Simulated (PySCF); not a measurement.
CsI, charge +1, doublet, at a GFN2-xTB geometry (such geometries of metal compounds can be far from the true shape) (a state made from the parent by changing its charge; the spin is typed, not shown lowest) (core potentials on Cs, I); PBE0/def2-SVPD, IEF-PCM(water) in PySCF.

This input is right and runs as meant.

PySCF was given this input:
```python
from pyscf import gto, scf, dft, solvent

mol = gto.Mole()
mol.atom = '''
    Cs   -0.00000000   -0.00000000   -1.82880050
    I     0.00000000    0.00000000    1.89781184
'''
mol.basis = 'def2-svpd'
mol.ecp = {'Cs': 'def2-svpd', 'I': 'def2-svpd'}
mol.charge = 1
mol.spin = 1
mol.verbose = 4
mol.build()

mf = dft.UKS(mol)
mf.xc = 'pbe0'
mf = mf.PCM()
mf.with_solvent.method = 'IEF-PCM'
mf.with_solvent.eps = 78.3553
mf.kernel()
```

It converges to -317.75165 Eh.

Edit:
```diff
 mf = mf.PCM()
-mf.with_solvent.method = 'IEF-PCM'
+mf.with_solvent.method = 'IEFPCM-SMD'
 mf.with_solvent.eps = 78.3553
```

Problem. Predict the outcome of the edited job.

Solution. The model's name is misspelt. The program stops before any SCF cycle: `RuntimeError: Unknown implicit solvent model: IEFPCM-SMD`.

Edit:
```diff
 mf.with_solvent.method = 'IEF-PCM'
-mf.with_solvent.eps = 78.3553
+mf.with_solvent.eps = 1.78
 mf.kernel()
```

Problem. What happens when this is run?

Solution. The optical dielectric constant of water was typed for the static one. The run ends without an error, but with the wrong result: -317.71611 Eh against -317.75165 Eh for the correct input (22.30 kcal/mol).

Edit:
```diff
 mf.xc = 'pbe0'
-mf = mf.PCM()
-mf.with_solvent.method = 'IEF-PCM'
-mf.with_solvent.eps = 78.3553
+mf.PCM()
 mf.kernel()
```

Problem. What happens when this is run?

Solution. mf.PCM() returns a new object, which wasn't kept. The run ends without an error, but with the wrong result: -317.68814 Eh against -317.75165 Eh for the correct input (39.85 kcal/mol).
